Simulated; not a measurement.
Spin polarisation of the 6p5 shell in neutral astatine. Start: [Hg] 6p(up 2.5, down 2.5); electrons of 6p are moved from spin down to spin up, other shells keep equal spins. All-electron calculation, scalar-relativistic Kohn-Sham, PBE, spin-polarised, spherical densities, finite nucleus; Fermi nuclear charge, rms radius of each element as measured or else 0.836 A^(1/3) + 0.57 fm. Program: a radial shooting solver on a logarithmic mesh with Libxc functionals.

moment (Bohr magnetons)  E - E(0) (eV)  e(6p up) (eV)  e(6p down) (eV)  6s down minus up (eV)  5d down minus up (eV)  5p down minus up (eV)
0                                0.000         -6.669           -6.669                  0.000                  0.000                  0.000
0.25                            -0.009         -6.740           -6.595                  0.130                  0.026                  0.012
0.5                             -0.036         -6.809           -6.518                  0.260                  0.053                  0.024
0.75                            -0.082         -6.875           -6.437                  0.390                  0.079                  0.036
1                               -0.146         -6.938           -6.354                  0.521                  0.106                  0.048

At moment 1 the spin-polarisation energy is -0.146 eV and the 6p exchange splitting 0.583 eV, that is 0.583 eV per Bohr magneton; E = -I m^2/4 would give I = 0.583 eV.

Time and hardware: 5 timed runs behind this took 0.39 to 0.41 s of wall time each (median 0.4 s), on one thread (processor not recorded).
